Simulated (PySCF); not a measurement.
C₃H₈N₂Si.
SMILES with atom numbers: `[H]/[N:6]=[CH:5]\[SiH2:4]/[CH:3]=[N:2]/[CH3:1]` (hydrogens: H7, H8, H9 on C1; H10 on C3; H11, H12 on Si4; H13 on C5; H14 on N6)

Method: PBE0-D3(BJ)/def2-SVP geometry optimisation, gas phase (PySCF).

Problem. Give the optimised bond lengths and angles.

Solution. 
```
               bond  length (Å)
              C1–N2       1.435
              N2=C3       1.270
             C3–Si4       1.889
             Si4–C5       1.903
              C5=N6       1.273
C1–H7, C1–H8, C1–H9       1.104
             C3–H10       1.116
   Si4–H11, Si4–H12       1.494
             C5–H13       1.108
             N6–H14       1.028
```

Bonds in one row agree within 0.01 Å and their mean is given. A selection of angles:
```
      angle  degrees
   N2–C1–H7    109.1
   N2–C1–H9    114.0
   H7–C1–H8    106.1
   H7–C1–H9    109.1
   C1–N2–C3    119.3
  N2–C3–Si4    119.3
  N2–C3–H10    120.7
 Si4–C3–H10    119.9
  C3–Si4–C5    108.6
 C3–Si4–H11    110.7
 C3–Si4–H12    109.3
 C5–Si4–H11    106.6
 C5–Si4–H12    110.7
H11–Si4–H12    110.9
  Si4–C5–N6    127.0
 Si4–C5–H13    116.8
  N6–C5–H13    116.2
  C5–N6–H14    110.7
```

Torsions: C1–N2–C3–Si4 177° (antiperiplanar); N2–C3–Si4–C5 -98° (anticlinal); C3–Si4–C5–N6 -120° (anticlinal); H14–N6–C5–Si4 -1° (synperiplanar). The mirror-image conformer, all signs reversed, is as good.

Si4 (SiH2 silicon) is tetrahedral (angles from 106.6° to 110.9°). N2 (C=N nitrogen) is bent (angle 119.3°). Of the pairs four or more bonds apart, H9···H10 is among the closest relative to their van der Waals radii: 2.22 Å, 92 % of the sum of Bondi's values. The 3 C–N bonds span 1.270 Å (N2=C3, drawn double) to 1.435 Å (C1–N2, drawn single), a spread of 0.165 Å.

Point group: C1 (no symmetry element, even within 0.4 Å). Whether it is a minimum is left open (no frequencies). The numbers are those of one conformer.

The PBE0-D3(BJ)/def2-SVP geometry optimisation behind this (14 atoms in its input) took 26 s on one thread of Arm Neoverse V2, with a peak memory of 0.52 GiB. The host was shared with other jobs.
